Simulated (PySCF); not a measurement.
A GIAO shielding run with PySCF 2.14 (density fitting, non-relativistic, gas phase) on SMILES CC[Si@](C)(O)[SiH2]N, C3H13NOSi2:

```
$ OMP_NUM_THREADS=1 python probes_run.py task.json out

{"job": {"kind": "nmr", "xc": "PBE0", "basis": "pcSseg-1"}, "charge": 0, "multiplicity": 1}
C     -1.295244     1.780505     0.111210
C     -1.017198     0.667457     1.113223
Si    -0.118421    -0.822564     0.327010
C     -1.305880    -1.719374    -0.872992
O      0.134323    -1.779932     1.642102
Si     1.857209    -0.295641    -0.746361
N      2.333876     1.277621    -0.215523
H     -1.942483     1.423308    -0.686723
H     -0.367582     2.131005    -0.335314
H     -1.786185     2.625313     0.592544
H     -0.412466     1.063976     1.930062
H     -1.957817     0.343359     1.561719
H     -2.265588    -1.927273    -0.406661
H     -0.890074    -2.669844    -1.199133
H     -1.494455    -1.130309    -1.764595
H      0.396737    -2.691541     1.556016
H      2.912641    -1.320625    -0.550229
H      1.761624    -0.139149    -2.203905
H      3.149136     1.705609    -0.624528
H      2.302698     1.488776     0.769042
```

Hardware: 1 thread of an Arm Neoverse N1, shared host. The job also computes population analyses, field gradients.

(1) How large is the calculation?

(2) How long does it take, and how much memory does it need?

Answers

(1) 74 electrons, 198 basis functions and 1070 auxiliary functions.

(2) 78 s of wall time, with 13 SCF cycles and 4 response iterations; peak memory 0.89 GiB. Times on a shared host scatter by some tens of per cent.
